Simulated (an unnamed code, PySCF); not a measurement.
Reaction (SMILES): CC1=C[CH-]1 -> [C-]1=C(C)C1
All structures are relaxed separately with B3LYP-D3(BJ) in the unnamed code; no conformer search. At least one Hartree-Fock reference is unstable in the largest basis.

Quantity: isomerisation energy (0 K, with B3LYP-D3(BJ) harmonic zero-point energies), in eV. Cores are frozen in MP2, double hybrids, RPA and coupled cluster. Open shells: UHF or UKS. Spin-orbit coupling is left out. Non-relativistic. Anions need diffuse functions: plain sets have none, and the def2-D sets add few, on some elements no p functions. CBS marks a two-point X^-3 extrapolation of the correlation energy; Hartree-Fock from the larger set. [CCSD(T)-MP2]/basis is that difference in the basis named.

RI-MP2/CBS(aug-cc-pVTZ,aug-cc-pVQZ)+[CCSD(T)-MP2]/aug-cc-pVTZ (unnamed code) gives -1.38 eV.

### Question
Another calculation gave -1.47 eV. Which level was it?
A. CAM-B3LYP/def2-TZVPD (unnamed code)
B. HF/def2-TZVPD (PySCF)
C. PBE/def2-TZVPD (unnamed code)

### Answer
A, CAM-B3LYP/def2-TZVPD (unnamed code). The others give -1.32 (PBE), -1.66 (HF) eV.
